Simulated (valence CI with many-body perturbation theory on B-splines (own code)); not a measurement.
Results of a calculation; reference values are marked as such.
**Fm76+: what each term of the Hamiltonian does**

Level of theory: configuration interaction combined with many-body perturbation theory (CI+MBPT): six valence electrons over a frozen Dirac-Fock core [Ar], radial functions for each j: 7 s, 7 p, 8 d, 6 f, 4 g, 1 h, with the one-electron correlation potential Σ1, the two-electron term Σ2, the three-electron term Σ3, Breit, model QED; selected CI, second order for the rest, scaled by the run's own slope (own B-spline code, finite nucleus).

No measured spectrum was set against this ion. As an estimate, large intervals hold to a few tenths of a per cent, small ones and those within an open d or f shell to about a per cent. Among the levels kept, up to 410 cm⁻¹ of a level comes from second order outside the variational space, and about a tenth of that is noise between levels of different J, which matters for small intervals. Only levels of the ground parity were solved; by the run's estimate the other parity begins above the list, which can be wrong where configurations are misplaced.

Each rung adds one term. CI alone is the Dirac-Coulomb CI over the frozen core; QED comes last and gives the full result, which names the levels. Energies are above (3d3/2^4 3d5/2^2) J=4 on the same rung, in eV.

Levels are named by their leading jj configuration (3d3/2^4 stands for four electrons in 3d with j = 3/2), which in mixed levels can hold well under half, so a name can repeat and another be missing. Letters in brackets count levels of one name in rising energy.

| Level | CI alone | Σ1 | Σ2 | Σ3 | Breit | QED | Full |
| --- | --- | --- | --- | --- | --- | --- | --- |
| (3d3/2^4 3d5/2^2) J=2 | 11.66 | +0.004 | -0.505 | -0.084 | +2.085 | 0.000 | 13.16 |
| (3d3/2^4 3d5/2^2) J=0 | 40.87 | +0.015 | -0.973 | -0.125 | +4.626 | +0.002 | 44.41 |
| (3d3/2^3 3d5/2^3) J=4 [a] | 283.79 | +0.692 | +1.269 | +0.129 | -5.155 | +0.683 | 281.41 |
| (3d3/2^3 3d5/2^3) J=3 [a] | 283.12 | +0.694 | +1.117 | +0.152 | -3.689 | +0.684 | 282.08 |
| (3d3/2^3 3d5/2^3) J=1 [a] | 289.91 | +0.696 | +0.822 | +0.060 | -2.017 | +0.681 | 290.15 |
| (3d3/2^3 3d5/2^3) J=6 | 298.01 | +0.695 | +1.459 | -0.182 | -10.503 | +0.682 | 290.16 |
| (3d3/2^3 3d5/2^3) J=5 | 296.99 | +0.695 | +1.224 | +0.036 | -8.125 | +0.681 | 291.50 |
| (3d3/2^3 3d5/2^3) J=2 [a] | 306.59 | +0.698 | +0.542 | -0.070 | -4.107 | +0.682 | 304.33 |
| (3d3/2^3 3d5/2^3) J=3 [b] | 309.49 | +0.699 | +0.609 | +0.124 | -5.395 | +0.683 | 306.21 |
| (3d3/2^3 3d5/2^3) J=0 | 320.81 | +0.700 | +0.093 | +0.294 | -4.116 | +0.679 | 318.46 |
| (3d3/2^3 3d5/2^3) J=4 [b] | 331.20 | +0.705 | +0.457 | -0.041 | -5.626 | +0.684 | 327.38 |
| (3d3/2^3 3d5/2^3) J=3 [c] | 332.57 | +0.704 | +0.228 | +0.076 | -3.768 | +0.681 | 330.49 |
| (3d3/2^3 3d5/2^3) J=1 [b] | 330.41 | +0.705 | +0.094 | +0.121 | -1.313 | +0.681 | 330.70 |
| (3d3/2^3 3d5/2^3) J=2 [b] | 333.16 | +0.708 | +0.123 | +0.143 | -3.357 | +0.686 | 331.46 |

The middle columns are the shifts that each term adds.

(1) How does the ionisation energy move along the ladder, and which term matters most?

Results:

(1) CI alone 9958.4, + Σ1 9960.5, + Σ2 9974.3, + Σ3 9974.6, + Breit 9968.0, + QED 9967.9 eV. The largest step is Σ2, 13.8 eV. NIST lists 9970 ± 110 eV (theoretical).

Timing: the run behind this needed 2.2 min (wall time) on one thread of Intel Xeon at 2.3 GHz. The host was shared with other jobs.
